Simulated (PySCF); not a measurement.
PySCF input (HF/def2-TZVPD):

```python
from pyscf import gto, scf, dft

mol = gto.M(
    atom='''
    K    -0.00000000   -0.00000000   -0.73765491
    F     0.00000000    0.00000000    1.55727147
    ''',
    basis='def2-tzvpd',
    charge=-1,
    spin=1,
    symmetry='C2v',
    verbose=4,
)

mf = scf.UHF(mol).density_fit(auxbasis='def2-universal-jkfit')
mf.conv_tol = 1e-9
mf.max_cycle = 100
mf.max_memory = 1500
mf.kernel()
if not mf.converged:
    mf = mf.newton()
    mf.kernel(mf.make_rdm1())
mf.analyze()
```

Output:

```
PySCF version 2.14.0

[INPUT] verbose = 4
[INPUT] num. atoms = 2
[INPUT] num. electrons = 29
[INPUT] charge = -1
[INPUT] spin (= nelec alpha-beta = 2S) = 1
[INPUT] symmetry C2v subgroup None
[INPUT] Mole.unit = angstrom
[INPUT] Symbol           X                Y                Z      unit          X                Y                Z       unit  Magmom
[INPUT]  1 K      0.000000000000   0.000000000000  -0.737654910000 AA    0.000000000000   0.000000000000  -1.393965754341 Bohr   0.0
[INPUT]  2 F      0.000000000000   0.000000000000   1.557271470000 AA    0.000000000000   0.000000000000   2.942816579899 Bohr   0.0

nuclear repulsion = 39.4301550829356
point group symmetry = Coov, use subgroup C2v
symmetry origin: [ 0.00000000e+00  0.00000000e+00 -4.04941312e-09]
symmetry axis x: [1. 0. 0.]
symmetry axis y: [0. 1. 0.]
symmetry axis z: [0. 0. 1.]
num. orbitals of irrep A1 = 35
num. orbitals of irrep A2 = 7
num. orbitals of irrep B1 = 17
num. orbitals of irrep B2 = 17
number of shells = 28
number of NR pGTOs = 123
number of NR cGTOs = 76
basis = def2-tzvpd
ecp = {}

******** <class 'pyscf.df.df_jk.DFSymAdaptedUHF'> ********
method = DFSymAdaptedUHF
initial guess = minao
damping factor = 0
level_shift factor = 0
DIIS = <class 'pyscf.scf.diis.CDIIS'>
diis_start_cycle = 1
diis_space = 8
diis_damp = 0
SCF conv_tol = 1e-09
SCF conv_tol_grad = None
SCF max_cycles = 100
direct_scf = False
number electrons alpha = 15  beta = 14
Freeze 0 electrons in irreps []
    29 free electrons in irreps A1 A2 B1 B2
Set gradient conv threshold to 3.16228e-05
******** <class 'pyscf.df.df.DF'> ********
auxbasis = def2-universal-jkfit
init E= -698.22818300747
alpha HOMO (A1) = -0.0528995099612217  LUMO (B1) = 0.024767953675358
beta  HOMO (A1) = -0.641457724514581  LUMO (A1) = -0.0528995099612217

WARN: HOMO -0.0528995099612217 >= LUMO -0.0528995099612217

WARN: alpha-A1 HOMO -0.0528995099612217 > system LUMO -0.0528995099612217

WARN: beta-A1 LUMO -0.0528995099612217 < system HOMO -0.0528995099612217

cycle= 1 E= -698.567879263135  delta_E= -0.34  |g|= 0.502  |ddm|= 0.758
alpha HOMO (A1) = 0.00236280982196746  LUMO (B2) = 0.118285271223142
[...]
beta  HOMO (B1) = -0.294945518951584  LUMO (A1) = 0.125760872776707
  HOMO = -0.0100295165748  LUMO = 0.113430673139  gap/eV = 3.35952
Extra cycle  E= -698.684934406678  delta_E= -6.42e-11  |g|= 2.71e-06  |ddm|= 6.12e-05
converged SCF energy = -698.684934406678  <S^2> = 0.75004193  2S+1 = 2.0000419
**** SCF Summaries ****
Total Energy =                        -698.684934406677826
Nuclear Repulsion Energy =              39.430155082935606
One-electron Energy =                -1048.979710500807869
Two-electron Energy =                  310.864621011194515
Two-electron Coulomb Energy =          353.844925916301577
DFT Exchange-Correlation Energy =      -42.980304905107062
HOMO-LUMO gap [eV] =                     3.359522880401645
Wave-function symmetry = A1
alpha occupancy for each irrep:     A1   A2   B1   B2
                                     9    0    3    3
beta  occupancy for each irrep:     A1   A2   B1   B2
                                     8    0    3    3
**** MO energy ****
alpha MO #1 (A1 #1), energy= -133.354834050437 occ= 1
alpha MO #2 (A1 #2), energy= -25.9352876283626 occ= 1
alpha MO #3 (A1 #3), energy= -14.3114622380019 occ= 1
alpha MO #4 (B1 #1), energy= -11.3411423550497 occ= 1
alpha MO #5 (B2 #1), energy= -11.3411423550497 occ= 1
alpha MO #6 (A1 #4), energy= -11.3407964262236 occ= 1
alpha MO #7 (A1 #5), energy= -1.57308316498298 occ= 1
alpha MO #8 (A1 #6), energy= -1.19430322951231 occ= 1
alpha MO #9 (B1 #2), energy= -0.78307416961824 occ= 1
alpha MO #10 (B2 #2), energy= -0.783074169618237 occ= 1
alpha MO #11 (A1 #7), energy= -0.773952857233269 occ= 1
alpha MO #12 (A1 #8), energy= -0.301462579799349 occ= 1
alpha MO #13 (B1 #3), energy= -0.294807440409551 occ= 1
alpha MO #14 (B2 #3), energy= -0.294807440409558 occ= 1
alpha MO #15 (A1 #9), energy= -0.0100295165748037 occ= 1
alpha MO #16 (B1 #4), energy= 0.113430673138888 occ= 0
alpha MO #17 (B2 #4), energy= 0.113430673138886 occ= 0
alpha MO #18 (A1 #10), energy= 0.127615427939901 occ= 0
alpha MO #19 (A1 #11), energy= 0.194184488154435 occ= 0
alpha MO #20 (B1 #5), energy= 0.231513277678896 occ= 0
alpha MO #21 (B2 #5), energy= 0.231513277678895 occ= 0
alpha MO #22 (A1 #12), energy= 0.242633809492309 occ= 0
alpha MO #23 (A1 #13), energy= 0.263552901210068 occ= 0
alpha MO #24 (A2 #1), energy= 0.263552901210104 occ= 0
alpha MO #25 (A1 #14), energy= 0.284481293567341 occ= 0
alpha MO #26 (B1 #6), energy= 0.299826831551654 occ= 0
alpha MO #27 (B2 #6), energy= 0.299826831551655 occ= 0
alpha MO #28 (B1 #7), energy= 0.366859540040561 occ= 0
alpha MO #29 (B2 #7), energy= 0.366859540040569 occ= 0
alpha MO #30 (A1 #15), energy= 0.387718545110346 occ= 0
alpha MO #31 (A1 #16), energy= 0.546392065697929 occ= 0
alpha MO #32 (A2 #2), energy= 0.546392065697863 occ= 0
alpha MO #33 (A1 #17), energy= 0.571711189687736 occ= 0
alpha MO #34 (B1 #8), energy= 0.572090206031824 occ= 0
alpha MO #35 (B2 #8), energy= 0.572090206031824 occ= 0
alpha MO #36 (A1 #18), energy= 0.600187360462411 occ= 0
alpha MO #37 (A1 #19), energy= 0.839410703366978 occ= 0
alpha MO #38 (A2 #3), energy= 0.839410703366934 occ= 0
alpha MO #39 (A1 #20), energy= 0.890544615998413 occ= 0
alpha MO #40 (B1 #9), energy= 0.891513489302886 occ= 0
alpha MO #41 (B2 #9), energy= 0.891513489302881 occ= 0
alpha MO #42 (B1 #10), energy= 1.08246528355303 occ= 0
alpha MO #43 (B2 #10), energy= 1.08246528355304 occ= 0
alpha MO #44 (A1 #21), energy= 1.08261921546206 occ= 0
alpha MO #45 (A1 #22), energy= 1.18331655109015 occ= 0
alpha MO #46 (B1 #11), energy= 1.18585132462859 occ= 0
alpha MO #47 (B2 #11), energy= 1.1858513246286 occ= 0
alpha MO #48 (A1 #23), energy= 1.55218802937848 occ= 0
alpha MO #49 (A1 #24), energy= 1.56814214227389 occ= 0
alpha MO #50 (A2 #4), energy= 1.56814214227396 occ= 0
alpha MO #51 (B1 #12), energy= 1.61793186161043 occ= 0
alpha MO #52 (B2 #12), energy= 1.61793186161043 occ= 0
alpha MO #53 (A1 #25), energy= 1.65067159014296 occ= 0
alpha MO #54 (A1 #26), energy= 1.91372092205053 occ= 0
alpha MO #55 (A1 #27), energy= 2.85661894203467 occ= 0
alpha MO #56 (A2 #5), energy= 2.85661894203469 occ= 0
alpha MO #57 (B1 #13), energy= 2.89856450666698 occ= 0
alpha MO #58 (B2 #13), energy= 2.89856450666698 occ= 0
alpha MO #59 (A1 #28), energy= 2.91880841473267 occ= 0
alpha MO #60 (B1 #14), energy= 4.09523617149551 occ= 0
alpha MO #61 (B2 #14), energy= 4.09523617149552 occ= 0
alpha MO #62 (A1 #29), energy= 4.20574787529548 occ= 0
alpha MO #63 (A1 #30), energy= 4.86815771081979 occ= 0
alpha MO #64 (A1 #31), energy= 7.73779466015593 occ= 0
alpha MO #65 (A2 #6), energy= 7.73779466015589 occ= 0
alpha MO #66 (B1 #15), energy= 7.74054995063731 occ= 0
alpha MO #67 (B2 #15), energy= 7.74054995063731 occ= 0
alpha MO #68 (B1 #16), energy= 7.74103127944246 occ= 0
alpha MO #69 (B2 #16), energy= 7.74103127944247 occ= 0
alpha MO #70 (A1 #32), energy= 7.7562028970961 occ= 0
alpha MO #71 (A1 #33), energy= 9.39971481049802 occ= 0
alpha MO #72 (A2 #7), energy= 9.39971481049795 occ= 0
alpha MO #73 (B1 #17), energy= 9.42952518852452 occ= 0
alpha MO #74 (B2 #17), energy= 9.42952518852452 occ= 0
alpha MO #75 (A1 #34), energy= 9.44151743570367 occ= 0
alpha MO #76 (A1 #35), energy= 59.1518184455462 occ= 0
beta  MO #1 (A1 #1), energy= -133.354551726115 occ= 1
beta  MO #2 (A1 #2), energy= -25.9352442666144 occ= 1
beta  MO #3 (A1 #3), energy= -14.310990187449 occ= 1
beta  MO #4 (B1 #1), energy= -11.3410400687679 occ= 1
beta  MO #5 (B2 #1), energy= -11.3410400687679 occ= 1
beta  MO #6 (A1 #4), energy= -11.3403135857764 occ= 1
beta  MO #7 (A1 #5), energy= -1.57151011476866 occ= 1
beta  MO #8 (A1 #6), energy= -1.19415257576864 occ= 1
beta  MO #9 (B1 #2), energy= -0.782645815950252 occ= 1
beta  MO #10 (B2 #2), energy= -0.782645815950254 occ= 1
beta  MO #11 (A1 #7), energy= -0.772336468243481 occ= 1
beta  MO #12 (A1 #8), energy= -0.300841697155342 occ= 1
beta  MO #13 (B1 #3), energy= -0.294945518951584 occ= 1
beta  MO #14 (B2 #3), energy= -0.294945518951586 occ= 1
beta  MO #15 (A1 #9), energy= 0.125760872776707 occ= 0
beta  MO #16 (B1 #4), energy= 0.128945804507772 occ= 0
beta  MO #17 (B2 #4), energy= 0.128945804507776 occ= 0
beta  MO #18 (A1 #10), energy= 0.136469114128577 occ= 0
beta  MO #19 (A1 #11), energy= 0.220207123369545 occ= 0
beta  MO #20 (B1 #5), energy= 0.250041041741943 occ= 0
beta  MO #21 (B2 #5), energy= 0.250041041741941 occ= 0
beta  MO #22 (A1 #12), energy= 0.263336855620879 occ= 0
beta  MO #23 (A1 #13), energy= 0.273825623268143 occ= 0
beta  MO #24 (A2 #1), energy= 0.273825623268178 occ= 0
beta  MO #25 (A1 #14), energy= 0.293202124178824 occ= 0
beta  MO #26 (B1 #6), energy= 0.310132398614668 occ= 0
```
